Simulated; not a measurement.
Start from `B[CH]([SiH3])[ZnH]` and change one atom or group to get `BC(B)[SiH3]`.

PBE0-D4/def2-TZVP geometries, multiplicity 1.

Scalar relativity is left out up to krypton.

| property | `B[CH]([SiH3])[ZnH]` |
| --- | --- |
| size of the dipole moment (B3LYP/def2-TZVPP) / D | 1.24 |
| HOMO energy (B3LYP/def2-TZVPP) / eV | -7.76 |
| HOMO energy (PBE/def2-TZVPP) / eV | -6.88 |
| HOMO–LUMO gap (PBE0/def2-TZVPP) / eV | 6.31 |
| LUMO energy (ωB97M-V/def2-TZVPP) / eV | 0.01 |
| size of the dipole moment (ωB97M-V/def2-TZVPP) / D | 1.26 |

Q: What does the change do to each property? (An estimate is asked.)

A: The calculation gave: 
| property | `BC(B)[SiH3]` | shift |
| --- | --- | --- |
| size of the dipole moment (B3LYP/def2-TZVPP) / D | 0.96 | -0.28 |
| HOMO energy (B3LYP/def2-TZVPP) / eV | -8.64 | -0.88 |
| HOMO energy (PBE/def2-TZVPP) / eV | -7.49 | -0.61 |
| HOMO–LUMO gap (PBE0/def2-TZVPP) / eV | 7.57 | 1.26 |
| LUMO energy (ωB97M-V/def2-TZVPP) / eV | 0.56 | 0.55 |
| size of the dipole moment (ωB97M-V/def2-TZVPP) / D | 0.94 | -0.32 |

With PBE0 the HOMO falls by 0.84 eV and the LUMO rises by 0.41 eV, so the gap widens by about 1.25 eV. PBE moves the HOMO by -0.61 eV and ωB97M-V by -1.00 eV. Dipoles are sizes alone; their direction can turn.

B3LYP here is the variant with VWN-RPA as its local correlation; programs differ in this.

Positive LUMOs are unbound, so they and the gaps depend on the basis.

Wall-clock times of runs on species here (11 to 12 atoms): PBE0-D4/def2-TZVPP single point (2 runs), 1.6 to 3.4 s each on 2 to 4 threads; B97M-V/def2-TZVPP single point, 4.9 s on 2 threads; PBE0-D4/def2-TZVP relaxation (2 runs), 34 to 39 s each on 2 to 4 threads; PBE0-D4/def2-TZVP vibrational analysis, 84 s on 2 threads. They ran on AMD EPYC 9R45 or Arm Neoverse V2. The hosts were shared with other jobs. The program was a development build.
